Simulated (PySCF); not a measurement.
Excitation energy of Cf²⁺ by level of theory

Cf²⁺ [Rn] 5f10 (high-spin determinant) → Cf²⁺ [Rn] 5f9 7s1 (high-spin determinant), as a difference of total energies. Calculation: PySCF 2.14, in cc-pVDZ-X2C (9s8p6d4f1g, 100 functions); scalar relativity by spin-free X2C-1e. Correlated levels: valence: [Xe] 4f14 5d10 frozen. The calculations carry no spin-orbit coupling.

```csv
method,excitation energy (eV)
UHF,1.011
MP2 (valence),2.987
SCS-MP2 (valence),3.089
CCSD (valence),2.511
CCSD(T) (valence),2.624
```

Question: How much does correlation contribute at CCSD(T) (valence)?

Answer: 2.624 − (1.011) = 1.613 eV, measured against UHF.

A first-order spin-orbit estimate (lowest level to lowest level, LS coupling) adds 0.155 eV.

The basis was made for the ground configuration and has no added diffuse functions, so the excitation energy can come out too high.

One determinant can mix LS terms or lose the atom's symmetry, so its energy needn't be that of a pure term.
